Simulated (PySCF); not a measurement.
# Frontier levels across methods

Compound: C3H4GeO.
Geometry (PBE0-D3(BJ)/def2-SVP, Å), atoms numbered from 1 in this order:
```xyz
9
C3H4GeO angstrom
C      2.484   -0.442    0.164
C      1.396    0.065   -0.029
Ge    -0.347    0.775   -0.288
C     -1.681   -0.635    0.214
O     -2.837   -0.530   -0.089
H      3.452   -0.882    0.331
H     -0.544    1.993    0.627
H     -0.555    1.164   -1.757
H     -1.310   -1.524    0.795
```

Basis pcSseg-2 throughout (PySCF), one geometry. Geometry: PBE0-D3(BJ)/def2-SVP, one conformer, isolated molecule. The calculation is non-relativistic, for germanium too.

Task: How do the orbital energies, the gap and the dipole change with the method?

Result: 
```csv
method,kind,HOMO (eV),LUMO (eV),gap (eV),μ (D),SCF cycles
BLYP,GGA,-5.77,-2.80,2.97,1.98,16
OPBE,GGA,-5.82,-2.82,2.99,1.86,15
PBE,GGA,-5.86,-2.94,2.92,1.92,16
B97-D,GGA,-5.88,-2.83,3.05,1.98,15
BP86,GGA,-5.97,-3.01,2.96,1.93,16
KT2,GGA,-5.99,-2.87,3.12,1.95,15
KT3,GGA,-6.00,-2.85,3.15,1.96,15
LDA,LDA,-6.00,-3.19,2.81,1.94,16
B97-2,global hybrid,-6.95,-1.84,5.11,2.19,13
B3LYP,global hybrid,-7.01,-2.04,4.97,2.21,13
PBE0,global hybrid,-7.20,-1.78,5.43,2.20,13
mPW1PW91,global hybrid,-7.24,-1.78,5.45,2.21,13
BHandHLYP,global hybrid,-8.51,-0.58,7.93,2.51,14
CAM-B3LYP,range-separated hybrid,-8.56,-0.57,8.00,2.35,13
wB97X-D,range-separated hybrid,-9.02,0.12,9.14,2.31,13
LC-wPBE,range-separated hybrid,-9.81,0.69,10.49,2.38,14
HF,Hartree–Fock,-10.50,2.13,12.63,2.90,12
```

The HOMO spans 4.72 eV, from BLYP down to HF, and the gap runs from 2.81 eV (LDA) to 12.63 eV (HF). Over the methods BLYP (0 %), OPBE (0 %), PBE (0 %), B97-D (0 %), BP86 (0 %), KT2 (0 %), KT3 (0 %), LDA (0 %), B97-2 (21 %), B3LYP (20 %), PBE0 (25 %), mPW1PW91 (25 %), BHandHLYP (50 %), HF (100 %), a straight line through the gap against the share of exact exchange rises by 0.97 eV for each 10 % (correlation coefficient 0.999). The dipole ranges from 1.86 D (OPBE) to 2.90 D (HF). This basis has no diffuse functions.

The vertical ΔSCF ionisation energy at CAM-B3LYP/def2-SVPD is 9.53 eV; −ε(HOMO) comes closest to it with LC-wPBE (9.81 eV).

Run times: 18 timed runs behind this (inputs of 9 atoms) needed 26 to 61 s of wall time each (median 40 s), on one thread of Arm Neoverse V1. Among them: HF/pcSseg-2 NMR shielding, 26 s; mPW1PW91/pcSseg-2 NMR shielding, 29 s; wB97X-D/pcSseg-2 NMR shielding, 39 s; KT2/pcSseg-2 NMR shielding, 40 s; PBE/pcSseg-2 NMR shielding, 42 s; TDDFT CAM-B3LYP/def2-SVPD, 61 s. This isn't a like-for-like benchmark. The hosts were shared, so the times are rough.
